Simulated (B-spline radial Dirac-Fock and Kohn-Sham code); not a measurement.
## Kohn-Sham estimates against Dirac-Fock for the levels of Pu

System: the Pu atom in the configuration [Rn] 5f6 7s1 7p1 (not the ground configuration).

The density-functional columns are spherical, spin-unpolarised Dirac-Kohn-Sham results without Breit or QED terms: −ε is minus the orbital energy of the initial state and ΔSCF the difference of two total energies. The reference in the last column comes from ΔSCF Dirac-Fock with Breit, self-energy and vacuum polarisation, finite nucleus, configuration average. All numbers are from a radial B-spline solver, in eV; a selection of levels is shown. The Kohn-Sham columns are given as differences from the reference. For the 1s level of heavy atoms much of the gap between ΔSCF and the reference is the Breit and QED part, -794.1 eV here; for other levels the error of the functional can be larger.

```csv
level,LDA −ε − DF,LDA ΔSCF − DF,Dirac-Fock
K,-3.6,+792.2,121785.4
L1,-182.9,-31.3,23117.4
L2,-105.7,+94.9,22270.6
L3,-151.7,+1.0,18060.2
M1,-115.7,-71.5,5944.8
M2,-90.1,-41.7,5561.7
M3,-92.2,-51.6,4577.7
M4,-67.2,-17.3,3978.0
M5,-70.3,-23.0,3783.3
N1,-68.0,-49.6,1570.6
N2,-57.1,-38.5,1396.2
N3,-55.6,-39.1,1134.6
N4,-40.6,-23.9,857.1
N5,-40.3,-24.2,809.3
N6,-18.9,-2.0,442.3
N7,-19.3,-2.6,430.1
O1,-24.6,-16.1,361.3
O2,-18.8,-10.5,290.6
O3,-19.9,-12.4,228.1
O4,-9.2,-2.3,121.8
O5,-9.2,-2.5,112.4
"O6,7",-2.0,+3.1,5.48
P2,-3.5,+1.2,35.20
P3,-3.3,+1.1,24.95
Q1,-1.3,+1.1,6.31
"Q2,3",-1.2,+0.5,3.00
```

Values without a named source are computed, but for edge energies of neutral atoms, which are taken from tables.
